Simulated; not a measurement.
A set of 12 reactions (isomerisation), with CCSD(T)/CBS values in kJ/mol:

```json
{"reaction": "`C=C(F)B(O)F` → `FB(F)C1CO1`", "ΔE": "55.0"}
{"reaction": "`C=C(F)B(O)F` → `O=CC(F)BF`", "ΔE": "214.1"}
{"reaction": "`O[C](F)(F)[GeH3]` → `O[CH](F)[GeH2][F]`", "ΔE": "-90.3"}
{"reaction": "`C=C=CCO` → `C#CCOC`", "ΔE": "60.2"}
{"reaction": "`BC(C)CO` → `CBOCC`", "ΔE": "-201.4"}
{"reaction": "`FCC1=C(F)N1` → `NC=C=C(F)F`", "ΔE": "-195.5"}
{"reaction": "`[SiH3]C(Cl)[TeH]` → `ClC[SiH2][TeH]`", "ΔE": "-97.2"}
{"reaction": "`C[SiH]1[SiH2]S1` → `C1[SiH2][SiH2]S1`", "ΔE": "83.1"}
{"reaction": "`Cl[SiH]1CBC1` → `B[C@H]1C[Si@H]1Cl`", "ΔE": "105.5"}
{"reaction": "`C=C(C)CCC` → `CCC=C(C)C`", "ΔE": "-3.7"}
{"reaction": "`[SiH3]SC1CO1` → `[SiH3]C1(S)CO1`", "ΔE": "66.6"}
{"reaction": "`C=C(O)SC` → `C/C(S)=C/O`", "ΔE": "-11.0"}
```

Isolated molecules relaxed with PBE0-D4/def2-TZVP; ΔE leaves out vibrations. CCSD(T)/CBS adds triple-zeta CCSD(T) − MP2 to the extrapolated MP2 energy (def2 sets, frozen cores). DFT in def2-TZVPP. B3LYP here is the variant with VWN-RPA as its local correlation; programs differ in this. def2 core potentials past Kr. For Ge, Te outer-core shells are correlated without core-valence functions, which leaves a few kJ/mol of doubt a bond. Scalar relativity is left out up to krypton. One conformer a species, not always the lowest. Close contacts that the SMILES don't draw, and that count in the energies: O···B 1.76 Å in `BC(C)CO`.

Question: Give the mean, mean absolute and largest difference (level minus CCSD(T)/CBS, kJ/mol) for: PBE0-D4, B3LYP-D4, ωB97X-V, B2PLYP, PBE, PBE0, HF/def2-TZVPP, MP2/def2-TZVPP, SCS-MP2/def2-TZVPP, CCSD/def2-TZVPP, HF/def2-QZVPP, MP2/def2-QZVPP, MP2/CBS(def2), CCSD/CBS(def2). (An estimate is asked.)

Answer: the program gave:
```
             level  mean  mean absolute  largest
           PBE0-D4   0.1            6.3     14.7
          B3LYP-D4  -2.2            5.7    -16.8
           ωB97X-V  -1.9            4.6    -16.9
            B2PLYP  -2.6            3.8    -11.5
               PBE   0.1            6.8     18.3
              PBE0  -0.3            6.5     14.2
     HF/def2-TZVPP  -6.7           11.0    -34.2
    MP2/def2-TZVPP  -1.3            4.1    -12.6
SCS-MP2/def2-TZVPP  -2.9            4.6    -12.5
   CCSD/def2-TZVPP  -1.8            1.9     -4.7
     HF/def2-QZVPP  -7.0           11.0    -35.7
    MP2/def2-QZVPP  -1.0            4.0    -10.9
     MP2/CBS(def2)  -0.6            3.9     -9.6
    CCSD/CBS(def2)  -1.1            1.8     -4.4
```

The largest T1 diagnostic in the set is 0.015, for `O=CC(F)BF` (customary mark 0.02).

CCSD(T)/CBS is a level of theory with its own doubt, and the functionals carry their triple-zeta basis error, so these figures describe this set and don't rank the functionals.

Wall times of runs on species here (9 to 18 atoms): PBE0-D4/def2-TZVPP single point (23 runs), 1.1 to 6 s each on 2 to 4 threads, plus one NVIDIA H100 GPU for 2 of the runs; B3LYP-D4/def2-TZVPP single point (23 runs), 1.8 to 8.5 s each on 2 to 4 threads, plus one NVIDIA H100 GPU for 2 of the runs; wB97X-V/def2-TZVPP single point (23 runs), 2.6 to 15 s each on 2 to 4 threads, plus one NVIDIA H100 GPU for 2 of the runs; PBE0-D4/def2-TZVP relaxation (23 runs), 14 to 46 s each on 2 to 4 threads, plus one NVIDIA H100 GPU for 2 of the runs; PBE0-D4/def2-TZVP vibrational analysis (7 runs), 79 s to 5 min each on 2 to 4 threads; CCSD(T)/def2-TZVPP single point (23 runs), 7 s to 8 min each on 2 to 4 threads, plus one NVIDIA H100 GPU for 2 of the runs. They ran on various AMD EPYC and Arm Neoverse processors (where recorded). Some hosts and some GPUs were shared, and the program was a development build.
